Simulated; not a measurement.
Results of a calculation; reference values are marked as such.
The polonium ion Po71+, configuration [Ne] 3s2 3p1.

Level of theory: scalar-relativistic Kohn-Sham, LDA (Slater exchange, VWN5 correlation), spin-polarised, spherical densities, finite nucleus; open shells are filled with parallel spins first (spin-orbit coupling, left out, can overturn this in heavy ions); Fermi nuclear charge, rms radius 5.5628 fm (a radial shooting solver on a logarithmic mesh with Libxc functionals).

Energy parts (eV):
| part | energy |
|---|---|
| total | -427326.03 |
| kinetic | 505462.26 |
| electron-nucleus | -960921.22 |
| Hartree | 32619.18 |
| exchange-correlation | -4486.25 |

Orbitals (lengths in bohr, moments of r in powers of bohr):
orbital,occ.,eigenvalue (eV),<1/r>
1s up,1,-99639.30,105.1
1s down,1,-99634.23,105.1
2s up,1,-23004.02,25.02
2s down,1,-22999.46,25.03
2p up,3,-20586.16,21.80
2p down,3,-20580.65,21.80
3s up,1,-9377.583,10.09
3s down,1,-9360.737,10.09
3p up,1,-8673.292,9.166
3p down,0,-8656.559,9.164

The highest occupied level is 3p up at -8673.3 eV. The electron density at the nucleus is 3.474e+06 e/bohr^3 (large components only).

The calculation behind this took 0.09 s on one thread (processor not recorded).
